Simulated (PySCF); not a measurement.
Mapped SMILES: `[CH3:1][CH2:2][C@H:3]1[CH2:4][Si@H:5]([OH:6])[CH2:7]1`; H(Xn) means a hydrogen on atom n. Ha(C4), Ha(C7) are cis to C2 on the ring; Hb(C4), Hb(C7) are trans to C2 on the ring.

Computed data (PySCF 2.14): shieldings: GIAO PBE0/pcSseg-1, geometry from GFN2-xTB. Isolated molecule, one conformer, non-relativistic Hamiltonian, one averaged value for each set of equivalent atoms.

References, each an isolated molecule treated in the same way: TMS for ¹³C, ¹H, ²⁹Si; H2O for ¹⁷O.

| atoms | nucleus | count | Hirshfeld charge | δ (ppm) |
| --- | --- | --- | --- | --- |
| H(C1) | ¹H | 3 | 0.04 | 0.92 |
| C1 | ¹³C | 1 | -0.12 | 15.1 |
| O6 | ¹⁷O | 1 | -0.31 | 41.2 |
| H(C3) | ¹H | 1 | 0.03 | ? |
| Ha(C4)/Ha(C7) | ¹H | 2 | 0.03 | 1.13 |
| H(Si5) | ¹H | 1 | -0.08 | ? |
| Si5 | ²⁹Si | 1 | 0.43 | 1.5 |
| C4/C7 | ¹³C | 2 | -0.18 | 31.6 |
| H(O6) | ¹H | 1 | 0.18 | ? |
| C3 | ¹³C | 1 | -0.02 | ? |
| H(C2) | ¹H | 2 | 0.03 | 1.33 |
| Hb(C4)/Hb(C7) | ¹H | 2 | 0.03 | 1.77 |
| C2 | ¹³C | 1 | -0.07 | 38.7 |

Task: Estimate the values marked ?.

Result: 
- C3: 33.0 ppm, sp3 CH in a ring; saturated and bonded to C and H only
- H(Si5): 5.29 ppm, hydrogen on a silicon bonded to 2 C, O, in a 4-membered ring
- H(C3): 1.87 ppm, hydrogen on an sp3 CH in a ring
- H(O6): 1.50 ppm, hydrogen on an oxygen bonded to Si; labile proton, position sensitive to the medium

OH and NH positions are those of a molecule without intermolecular hydrogen bonds; in solution they move with solvent, concentration and temperature, and exchange usually removes their couplings. Shifts are as computed. Against solution values, carbons near 30 ppm lie about +3 ppm off and those near 130 ppm about +5 ppm. Of 1211 compounds with measured shifts, 218 miss one by over three times the rms of a fit or turn the order of signals round; such compounds aren't used in these exercises. Experimental scales use liquid or dissolved standards, which lie at an offset from isolated H2O (liquid H2O: subtract about 36 ppm).

The PBE0/pcSseg-1 NMR shielding run behind this (19 atoms in its input) took 51 s of wall time on one thread of Arm Neoverse N1, with a peak memory of 0.84 GiB. The host was shared with other jobs.
